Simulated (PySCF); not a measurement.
ClLi (SMILES [Li][Cl]), singlet, geometry from GFN2-xTB (such geometries of metal compounds can be far from the true shape). Base run: M062X/aug-cc-pVDZ (PySCF).

Here is a job for PySCF.
```python
from pyscf import gto, scf, dft

mol = gto.Mole()
mol.atom = '''
    Li   -0.000000   -0.000000   -1.663114
    Cl    0.000000    0.000000    0.293491
'''
mol.basis = 'aug-cc-pvdz'
mol.charge = 0
mol.spin = 0
mol.verbose = 3
mol.build()

mf = dft.RKS(mol)
mf.xc = 'm062x'
mf.kernel()
```

Each row names what was changed in the base input (with any setting that the change needs).

```csv
change,ΔE vs base (eV),<S^2>,SCF cycles,outcome
base,0.00,0.000,8,converged
charge = 0; multiplicity = 5,[?],[?],24,converged
charge = 0; multiplicity = 5; reference = restricted open-shell,-,-,50,not converged
charge = -1; multiplicity = 2,-0.46,0.751,14,converged
charge = 1; multiplicity = 2,-,-,50,not converged
charge = 1; multiplicity = 4,20.11,3.753,9,converged
charge = 2; multiplicity = 1,32.09,0.000,14,converged
charge = 1; multiplicity = 2; reference = restricted open-shell,10.24,0.750,18,converged
reference = unrestricted,0.00,0.000,8,converged
charge = 0; multiplicity = 3,-,-,50,not converged
```

Q: What belongs in the gaps?

A: 
- charge = 0; multiplicity = 5, ΔE vs base (eV): 16.05
- charge = 0; multiplicity = 5, <S^2>: 6.003

Open shells are given as the SCF converged; they aren't shown to be the lowest states, and a large step between rows can be another state.

All states are at the same geometry, so the differences are vertical. Another spin state of an ion may lie lower. Anions depend strongly on diffuse functions, and one that lies above the neutral species isn't bound at this level. A row whose <S^2> is well above S(S+1) is a mixture of spin states.
